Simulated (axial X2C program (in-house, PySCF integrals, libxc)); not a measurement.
**Spin–orbit effects down a group: molecules with Fr, CCSD(T)**

Computed with an in-house relativistic program for diatomic molecules, spin-free (one-electron X2C) or two-component (2c: spin–orbit coupling with atomic mean-field Coulomb and Gaunt terms, which also bring small scalar terms), in Dyall basis sets with cores contracted in-house; open shells are unrestricted.

Basis sets: Fr dyall-cv3z, H dyall-v3z, Li dyall-cv3z, Na dyall-cv3z. Frozen shells (counts by l): FrH Fr 5s4p3d1f, H none, 10 electrons correlated; LiFr Fr 5s4p3d1f, Li 1s, 10 electrons correlated; NaFr Fr 5s4p3d1f, Na 1s, 18 electrons correlated. Coupled cluster in natural virtuals with an MP2 remainder. Where the outer core of a metal is frozen, bonds come out longer and ionisation energies lower. Frozen cores can differ along the series, which adds to the trend.

```
molecule  spin-free state  Re (Å)  ωe (cm⁻¹)  De (eV)  2c state  Re 2c (Å)  ωe 2c (cm⁻¹)  De 2c (eV)
     FrH   M_S = 0, Λ = 0   2.551      888.2     1.63     Ω = 0      2.541         895.0        1.65
    LiFr   M_S = 0, Λ = 0   3.711      182.1     0.66     Ω = 0      3.701         183.3        0.66
    NaFr   M_S = 0, Λ = 0   3.870       96.7     0.56     Ω = 0      3.854          96.4        0.56
```

Work out the shifts from the spin-free to the two-component result.



| molecule | 2c state | ΔRe (Å) | Δωe (cm⁻¹) | ΔDe (eV) |
| --- | --- | --- | --- | --- |
| FrH | Ω = 0 | -0.010 | 6.8 | 0.02 |
| LiFr | Ω = 0 | -0.010 | noise | 0.00 |
| NaFr | Ω = 0 | -0.016 | noise | 0.00 |

Shifts of one unit in the last digit are rounding. Where the truncated virtual spaces of the two runs make Δωe unreliable it is marked noise.

Each entry is the lowest single determinant of a limited PBE0 search at one distance. De goes to single-determinant-based atoms at the same level (for ions the charge split of lowest energy) and is withheld (n/a) where an atom does not fit its ground term or J level. Main or longest-lived isotopes.

Run times: 6 timed runs behind this (inputs of 2 atoms) took 17 s to 3.1 min of wall time each (median 22 s), on 1 to 2 threads of Arm Neoverse V1 or Arm Neoverse V2. The hosts were shared, so the times are rough.
